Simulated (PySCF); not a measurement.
H$_{2}$SeZn (SMILES [ZnH][SeH]), singlet, geometry from GFN2-xTB (such geometries of metal compounds can be far from the true shape).

The PySCF input:
```python
from pyscf import gto, scf, solvent

mol = gto.M(
    atom='''
Zn   -0.696057   -0.595967   -0.773387
H    -1.561662   -0.701618   -1.981752
Se    0.629175    0.557934    0.691613
H     1.051405   -0.389129    1.668527
''',
    basis='def2-svp',
    charge=0,
    spin=0,
    verbose=4,
)

mf = scf.RHF(mol)
mf = mf.PCM()
mf.with_solvent.method = 'IEF-PCM'
mf.with_solvent.eps = 32.613
mf.kernel()
mf.analyze()
```

Problem. What HOMO-LUMO gap does HF/def2-SVP, IEF-PCM(methanol) run with PySCF give?

Solution. 11.97 eV

Problem. Give the number of basis functions at the level HF/def2-SVP, IEF-PCM(methanol).

Solution. 73

Problem. Predict the dipole moment from HF/def2-SVP, IEF-PCM(methanol).

Solution. 3.82 D

Problem. What is the computed HOMO energy (HF/def2-SVP, IEF-PCM(methanol))?

Solution. -8.98 eV

Problem. Estimate the total energy that HF/def2-SVP, IEF-PCM(methanol) returns for this input.

Solution. -4178.3151 Eh
